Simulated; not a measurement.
Abridged output of a molecular run:

```
Functional definition: HF
  name "HF"
  cite "Fock, Z. Phys. 61, 126 (1930) doi:10.1007/BF01340294"
  parent pbe
  exchange = exact_x
  correlation = 0
1855 factors; integrals over basis functions are off by at most 8.2e-4 eV
mean field evaluation 1: about -72494.1454 eV, gradient 4.7e1 eV
mean field evaluation 2: about -72494.4556 eV, gradient 4.7e1 eV
mean field evaluation 4: about -72500.2395 eV, gradient 5.6e0 eV
mean field evaluation 8: about -72500.3977 eV, gradient 9.5e-1 eV
mean field evaluation 16: about -72500.4087 eV, gradient 2.2e-6 eV
mean field -72500.40868293 eV, -2664.3408765557 hartree, gradient 2.8e-6 eV, S^2 0.000000; 0 other end points of the search recorded, 0 dependent functions left out
26 core orbitals not correlated: weight in the atoms' cores, before any rotation towards them, 1.000 or more for the frozen orbitals, at most 0.000 for the correlated occupied ones
reference -72500.40868293 eV, -2664.3408765557 hartree; 23, 23 occupied and 256, 256 virtual orbitals, 1855 factors
second order -37.30718631 eV of doubles, -0.00000000 eV of singles
cycle   1  -36.48499598 eV  change    8.2e-1 eV  update   3.3e-1
cycle   2  -38.08774517 eV  change    -1.6e0 eV  update   3.0e-1
cycle   3  -38.49190379 eV  change   -4.0e-1 eV  update   7.3e-2
cycle   4  -38.51960997 eV  change   -2.8e-2 eV  update   3.1e-2
cycle   5  -38.49724192 eV  change    2.2e-2 eV  update   1.6e-2
cycle   6  -38.48553940 eV  change    1.2e-2 eV  update   7.4e-3
cycle   7  -38.48516645 eV  change    3.7e-4 eV  update   4.6e-3
cycle   8  -38.48624216 eV  change   -1.1e-3 eV  update   2.6e-3
cycle   9  -38.48743014 eV  change   -1.2e-3 eV  update   1.2e-3
cycle  10  -38.48873273 eV  change   -1.3e-3 eV  update   4.9e-4
cycle  11  -38.48827622 eV  change    4.6e-4 eV  update   3.1e-4
cycle  12  -38.48774739 eV  change    5.3e-4 eV  update   1.7e-4
cycle  13  -38.48798362 eV  change   -2.4e-4 eV  update   9.2e-5
cycle  14  -38.48777152 eV  change    2.1e-4 eV  update   5.5e-5
cycle  15  -38.48778692 eV  change   -1.5e-5 eV  update   1.8e-5
perturbative correction -2.33488112 eV, -0.0858052984 hartree
Total energy: -72541.23135097 eV, -2665.8410819356 hartree
```

Its atoms:

Z-matrix (Å, degrees):
```
C
S 1 1.820
H 1 1.089 2 110.5
H 1 1.090 2 106.6 3 118.8
H 1 1.089 2 110.5 3 -122.4
Ti 2 2.233 1 100.2 3 61.7
Cl 6 2.168 2 104.9 1 -179.9
Cl 6 2.182 2 107.5 1 -58.7
Cl 6 2.182 2 107.5 1 58.9
```

Problem. Which basis set was used?
A. def2-QZVPP
B. def2-TZVPP
C. def2-SVPD
D. def2-SVP

Solution. B. It gives 305 functions.

Problem. Write the keys of the input that set method, charge and spin (a neutral closed shell needs none for the last two).

Solution. 
```yaml
correlation: {method: ccsd_t}
```

Wall-clock times of runs on this molecule (9 atoms): CCSD(T)/def2-SVP single point, 9.5 s; CCSD(T)/def2-TZVPP single point, 5.7 min. They ran on 8 threads of Arm Neoverse V2. The hosts were shared with other jobs. The program was a development build.
